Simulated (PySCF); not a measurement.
How methods differ on the ionisation energy of Lr⁹⁹⁺

Lr⁹⁹⁺ [He] 2s2 (1S) → Lr¹⁰⁰⁺ [He] 2s1 (2S), as a difference of total energies. Calculation: PySCF 2.14, in an uncontracted even-tempered set (20 s from 100 bohr⁻², ratio 2; 9 p from 150 bohr⁻², ratio 2.2; 6 d from 460 bohr⁻², ratio 2.2; 5 f from 690 bohr⁻², ratio 2.2; 5 g from 1000 bohr⁻², ratio 2.2; 4 h from 1500 bohr⁻², ratio 2.2); scalar relativity by spin-free X2C-1e. The calculations carry no spin-orbit coupling.

```json
{"method": "UHF", "ionisation energy (eV)": "43252.6"}
{"method": "B3LYP", "ionisation energy (eV)": "43265.5"}
{"method": "PW91", "ionisation energy (eV)": "43274.8"}
```

For this ion Breit and QED terms and the two-electron picture change, all absent here, outweigh the differences among the methods.

For comparison: 43200 ± 500 eV (theoretical estimate listed by NIST; NIST Atomic Spectra Database, ionization energies).
